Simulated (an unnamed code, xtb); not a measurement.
One start relaxed at several levels (xtb for GFN2-xTB, else the unnamed code in def2-TZVP with def2 ECPs; the unnamed code runs restricted): HfI4, start shape: square planar.

```xyz
5

Hf     0.0000     0.0000     0.0000
I     -0.1740     2.4261    -2.2269
I     -3.1316     0.5682     0.8637
I      0.1740    -2.4261     2.2269
I      3.1316    -0.5682    -0.8637
```
Charge 0, spin multiplicity 1.

The start has about D4h symmetry, which a relaxation tends to keep; saddle points are then followed down their imaginary modes, and whether a run stops on one can hang on numerical noise. Bonds are judged by distance (1.2 times the sum of covalent radii, 1.32 for bridging hydrogen, 1.5 where pieces are held stiffly; atoms across a flat four-ring of two O, N, S or halogen bridges, and doubly bridged s-block atoms, are not joined).

| level | first stationary point | lowering from it (kcal/mol) | final structure | point group | Hf–I bonds (Å) | lowest mode (cm⁻¹) | rough cost (core-s, shared machine) |
|---|---|---|---|---|---|---|---|
| GFN2-xTB | first-order saddle, 23i cm⁻¹ | 15.1 | same bonds, tetrahedral | Td | 2.774 | 31 | - |
| PBE-D3(BJ) | first-order saddle, 49i cm⁻¹ | 46.2 | same bonds, tetrahedral | Td | 2.690 | 43 | 400 |

Spin–orbit coupling is left out, which matters for heavy atoms.
